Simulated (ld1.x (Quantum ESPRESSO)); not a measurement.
# Logarithmic derivatives: Ni, PAW

- Element: nickel
- Generator: ld1.x (Quantum ESPRESSO) 7.5
- Type: PAW
- Functional: revPBE
- Relativity: scalar-relativistic
- Frozen core: [Ne]
- Valence charge: 18
- Reference configuration: 3s2 3p6 3d9 4s1 4p0
- Partial waves: 3s (bound): rcut 1.00, rcutus 1.30 bohr; 4s (bound): rcut 1.00, rcutus 1.30 bohr; 3p (bound): rcut 1.20, rcutus 1.45 bohr; 4p (bound, empty): rcut 1.20, rcutus 1.45 bohr; 3d (bound): rcut 1.20, rcutus 1.35 bohr; 3d channel at 1.5 Ry: rcut 1.20, rcutus 1.35 bohr
- Local potential: all-electron potential smoothed inside 1.25 bohr (lloc = -2)
- Core correction: Bessel-smoothed model core inside 0.90 bohr
- Augmentation charge: PSQ, radius 0.85 bohr

The phase is arctan(r·u′/u) with u = r·R(r), unwrapped; energies in Ry, scanned from -10 to 5 Ry. A pole is an energy at which the radial function vanishes at the test radius. The pseudo phase is shifted by a multiple of π to meet the all-electron one at the reference energy, and phase errors are pseudo minus all-electron; the curves can meet again beyond the range given. Levels narrower than the energy grid can be missing from the lists of poles.

```json
{"channel": "s", "radius (bohr)": "1.61", "reference energy (Ry)": "-0.32", "poles, all-electron": "-7.54", "poles, pseudo": "-7.54", "unbroken range about the reference energy with phases within 0.05 rad": "the whole range", "phase error 1 Ry above the reference energy (rad)": "-0.000"}
{"channel": "p", "radius (bohr)": "1.61", "reference energy (Ry)": "-0.05", "poles, all-electron": "-4.49", "poles, pseudo": "-4.49", "unbroken range about the reference energy with phases within 0.05 rad": "the whole range", "phase error 1 Ry above the reference energy (rad)": "-0.000"}
{"channel": "d", "radius (bohr)": "1.61", "reference energy (Ry)": "-0.34", "poles, all-electron": "0.53", "poles, pseudo": "0.53", "unbroken range about the reference energy with phases within 0.05 rad": "the whole range", "phase error 1 Ry above the reference energy (rad)": "+0.000"}
```

Phases in the s channel:

```json
{"E (Ry)": "-10.00", "all-electron": "1.317", "pseudo": "1.317"}
{"E (Ry)": "-9.52", "all-electron": "1.295", "pseudo": "1.295"}
{"E (Ry)": "-9.04", "all-electron": "1.257", "pseudo": "1.257"}
{"E (Ry)": "-8.56", "all-electron": "1.163", "pseudo": "1.163"}
{"E (Ry)": "-8.08", "all-electron": "0.389", "pseudo": "0.387"}
{"E (Ry)": "-7.60", "all-electron": "-1.540", "pseudo": "-1.540"}
{"E (Ry)": "-7.12", "all-electron": "-1.687", "pseudo": "-1.687"}
{"E (Ry)": "-6.64", "all-electron": "-1.738", "pseudo": "-1.738"}
{"E (Ry)": "-6.16", "all-electron": "-1.768", "pseudo": "-1.768"}
{"E (Ry)": "-5.68", "all-electron": "-1.791", "pseudo": "-1.791"}
{"E (Ry)": "-5.20", "all-electron": "-1.811", "pseudo": "-1.811"}
{"E (Ry)": "-4.72", "all-electron": "-1.830", "pseudo": "-1.830"}
{"E (Ry)": "-4.24", "all-electron": "-1.850", "pseudo": "-1.850"}
{"E (Ry)": "-3.76", "all-electron": "-1.871", "pseudo": "-1.871"}
{"E (Ry)": "-3.28", "all-electron": "-1.894", "pseudo": "-1.894"}
{"E (Ry)": "-2.80", "all-electron": "-1.921", "pseudo": "-1.921"}
{"E (Ry)": "-2.32", "all-electron": "-1.953", "pseudo": "-1.953"}
{"E (Ry)": "-1.84", "all-electron": "-1.991", "pseudo": "-1.991"}
{"E (Ry)": "-1.36", "all-electron": "-2.038", "pseudo": "-2.038"}
{"E (Ry)": "-0.88", "all-electron": "-2.099", "pseudo": "-2.099"}
{"E (Ry)": "-0.40", "all-electron": "-2.179", "pseudo": "-2.179"}
{"E (Ry)": "0.08", "all-electron": "-2.289", "pseudo": "-2.289"}
{"E (Ry)": "0.56", "all-electron": "-2.445", "pseudo": "-2.445"}
{"E (Ry)": "1.04", "all-electron": "-2.672", "pseudo": "-2.673"}
{"E (Ry)": "1.52", "all-electron": "-2.989", "pseudo": "-2.991"}
{"E (Ry)": "2.00", "all-electron": "-3.367", "pseudo": "-3.370"}
{"E (Ry)": "2.48", "all-electron": "-3.715", "pseudo": "-3.720"}
{"E (Ry)": "2.96", "all-electron": "-3.977", "pseudo": "-3.982"}
{"E (Ry)": "3.44", "all-electron": "-4.158", "pseudo": "-4.163"}
{"E (Ry)": "3.92", "all-electron": "-4.284", "pseudo": "-4.289"}
{"E (Ry)": "4.40", "all-electron": "-4.375", "pseudo": "-4.380"}
{"E (Ry)": "4.88", "all-electron": "-4.442", "pseudo": "-4.447"}
```

Time and hardware: the run behind this took 2.1 s on one thread (processor not recorded).
